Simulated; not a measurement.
Consider the substitution at a C–O bond: `CCC(=O)OC` + `[OH][GeH]([F])[SH]` → `C[O][GeH]([F])[SH]` + `CCC(=O)O`.

Isolated molecules relaxed with PBE0-D4/def2-TZVP; ΔE leaves out vibrations. CCSD(T)/CBS is the MP2 limit (def2-TZVPP, def2-QZVPP) plus CCSD(T) − MP2 in def2-TZVPP, frozen cores. For Ge outer-core shells are correlated without core-valence functions, which leaves a few kJ/mol of doubt a bond. Scalar relativity is left out up to krypton. One conformer a species, not always the lowest.

`CCC(=O)OC`:

Z-matrix (Å, degrees):
```
C
C 1 1.514
H 1 1.091 2 110.5
H 1 1.091 2 111.0 3 120.4
H 1 1.091 2 111.0 3 -120.3
C 2 1.503 1 112.9 3 -179.8
H 2 1.095 1 111.6 3 -58.8
H 2 1.094 1 111.7 3 58.9
O 6 1.341 2 111.0 1 -179.2
O 6 1.201 2 125.7 1 0.8
C 9 1.423 6 115.3 2 -179.9
H 11 1.088 9 105.9 6 179.8
H 11 1.091 9 110.7 6 -60.5
H 11 1.091 9 110.7 6 60.1
```

`[OH][GeH]([F])[SH]`:

```xyz
7

O    -0.850    1.035   -0.831
Ge   -0.161    0.139    0.514
F    -1.428   -0.738    1.306
S     1.188   -1.470   -0.153
H    -1.156    0.464   -1.542
H     0.403    1.173    1.484
H     2.004   -0.603   -0.778
```

`C[O][GeH]([F])[SH]`:

```xyz
10

C    -0.359    0.522   -1.472
O    -1.114   -0.056   -0.424
Ge   -0.344   -0.601    1.052
F     0.716   -1.918    0.645
S     0.995    0.924    1.922
H     0.307    1.311   -1.106
H     0.240   -0.233   -1.992
H    -1.062    0.960   -2.181
H    -1.459   -1.109    1.960
H     2.079    0.200    1.596
```

`CCC(=O)O`:

```xyz
11

C    -0.527    0.122    1.376
C     0.151    0.571    0.099
C     0.217   -0.509   -0.941
O    -0.208   -1.626   -0.827
O     0.827   -0.081   -2.063
H     0.001   -0.721    1.824
H    -1.551   -0.201    1.183
H    -0.553    0.937    2.101
H    -0.361    1.426   -0.354
H     1.175    0.910    0.280
H     0.828   -0.828   -2.677
```

```json
{"species": "`CCC(=O)OC`", "CCSD(T)/CBS(def2) energy (Eh)": "-307.38118"}
{"species": "`[OH][GeH]([F])[SH]`", "CCSD(T)/CBS(def2) energy (Eh)": "-2650.74902"}
{"species": "`C[O][GeH]([F])[SH]`", "CCSD(T)/CBS(def2) energy (Eh)": "-2689.98857"}
{"species": "`CCC(=O)O`", "CCSD(T)/CBS(def2) energy (Eh)": "-268.13670"}
```

Question: Work out ΔE.

Answer: ΔE = (-2689.98857) + (-268.13670) − (-307.38118) − (-2650.74902) = 0.00493 Eh = +0.13 eV.

Largest T1 diagnostic among the species: 0.014.

Wall times of runs on species here (7 to 14 atoms): PBE0-D4/def2-TZVPP single point (4 runs), 2 to 7 s each on 2 to 4 threads; MP2/def2-QZVPP single point (4 runs), 14 to 34 s each on 2 to 4 threads, plus one NVIDIA H100 GPU for 2 of the runs; CCSD(T)/def2-TZVPP single point (4 runs), 11 s to 2.6 min each on 2 to 4 threads, plus one NVIDIA H100 GPU for 2 of the runs; PBE0-D4/def2-TZVP vibrational analysis (3 runs), 1.8 to 2.4 min each on 2 to 4 threads, plus one NVIDIA H100 GPU for one of the runs. They ran on AMD EPYC 7R13 or Arm Neoverse V1 (where recorded). Some hosts and some GPUs were shared with other jobs. The program was a development build.
